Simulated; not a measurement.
Gas-phase electronic energies from the program, PBE0-D4/def2-TZVP geometries. CBS: MP2 limit from def2 TZ/QZ plus the TZ coupled-cluster correction, frozen cores. Functionals use def2-TZVPP. B3LYP here is the variant with VWN-RPA as its local correlation; programs differ in this. For Br outer-core shells are correlated without core-valence functions, which leaves a few kJ/mol of doubt a bond. Scalar relativity is left out up to krypton. One conformer a species, not always the lowest.

Reaction (redistribution): `C[O][Al]([NH2])[SiH3]` + `C[SiH](O)Br` → `[NH2][AlH][SiH3]` + `CO[Si](C)(O)Br`

Task: Is it downhill or uphill in electronic energy at CCSD(T)/CBS, and by how much? (Estimate.)

Result: Computed: Uphill: ΔE = +0.13 eV.

Task: What do these levels give: PBE0-D4, B3LYP-D4, ωB97X-V, B2PLYP, PBE, MP2/def2-TZVPP, CCSD/def2-TZVPP, CCSD(T)/def2-TZVPP, HF/def2-QZVPP, MP2/def2-QZVPP, SCS-MP2/def2-QZVPP, MP2/CBS(def2)? (Estimate.)

Result: the program gave: PBE0-D4 0.13, B3LYP-D4 0.14, ωB97X-V 0.12, B2PLYP 0.18, PBE 0.18, MP2/def2-TZVPP 0.15, CCSD/def2-TZVPP 0.14, CCSD(T)/def2-TZVPP 0.13, HF/def2-QZVPP 0.15, MP2/def2-QZVPP 0.15, SCS-MP2/def2-QZVPP 0.16, MP2/CBS(def2) 0.15 eV.

Largest T1 diagnostic among the species: 0.013.

The D4 term adds −0.06 eV with B3LYP and −0.03 eV with PBE0; it sums over pairs of atoms, weighted by their polarisabilities, and B3LYP, whose exchange is more repulsive, gets the larger term.

Wall times of runs on species here (9 to 13 atoms): PBE0-D4/def2-TZVPP single point (4 runs), 1.1 to 5.5 s each on 2 to 4 threads, plus one NVIDIA H100 GPU for one of the runs; PBE0-D4/def2-TZVP vibrational analysis (2 runs), 45 to 72 s each on 2 to 4 threads. They ran on various AMD EPYC and Arm Neoverse processors. The hosts and some GPUs were shared with other jobs. The program was a development build.
